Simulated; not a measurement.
Four-centre ligand exchange

Start structure (BH3OF2, singlet), relaxed at PBE0-D4/def2-TZVP:

```xyz
7
angstrom
B -0.4805 -0.3389 -0.4955
H -0.0112 -0.6056 -1.5646
F -0.7312 -1.3613 0.3605
F -1.3623 0.6901 -0.4284
H 0.6232 1.2972 0.6174
O 0.9143 0.4156 0.3516
H 1.0480 -0.0971 1.1589
```

The step: BHF₂ ([F][BH][F]) + H₂O → BHOF₂ ([OH][B]([F])[F]) + H₂; bonds formed: H2–H5; dative contacts that become bonds: B1–O6; bonds broken: B1–H2, H5–O6. Basis: def2-TZVPP and def2-QZVPP; cores frozen in the correlated methods. Extrapolation: Hartree–Fock as exp(−7.88 √X), correlation as X^−2.97. Energies below are by CCSD(T) at an estimated basis limit (MP2 extrapolated from triple and quadruple zeta, plus CCSD(T) − MP2 in triple zeta).

Q: What are the electronic barrier and the energy of the step, from the start structure to the end structure? (An estimate is asked for; the value comes from the calculation.)

A: The calculation gives: Barrier 126.8 kJ/mol; step energy -79.3 kJ/mol (downhill); reverse barrier, their difference, 206.1 kJ/mol. Barrier and step energy count from the start structure, the reverse barrier from the end structure.

The saddle point: One imaginary mode of 1426i cm⁻¹.
| pair | start (Å) | saddle (Å) | end (Å) |
| --- | --- | --- | --- |
| B1–O6 | 1.80 | 1.54 | 1.35 |
| H2–H5 | 2.96 | 1.06 | 0.75 |
| B1–H2 | 1.20 | 1.38 | 2.96 |
| H5–O6 | 0.97 | 1.23 | 3.19 |

Zero-point energy (harmonic, PBE0-D4): ZPE is 115.6 kJ/mol at the start and 105.2 kJ/mol at the saddle, so the barrier goes from 126.8 to 116.4 kJ/mol.

T1 diagnostic: at most 0.013.

The step is the kind of ligand exchange by which a precursor binds to a hydroxyl group, or is hydrolysed, in atomic layer deposition of oxides.

Labels in which every atom is bracketed show which atoms are joined, not bond orders.

For scale, one of the runs: CCSD(T)/def2-TZVPP, 166 basis functions, launched by `dft run in.yaml --threads 2 --pin off --events-out ev --progress --plain --max-ram 4352MiB`. Hardware: 2 CPU threads of an Intel Xeon 6975P-C, shared host. Wall time 19 s; peak host memory 1.6 GiB.
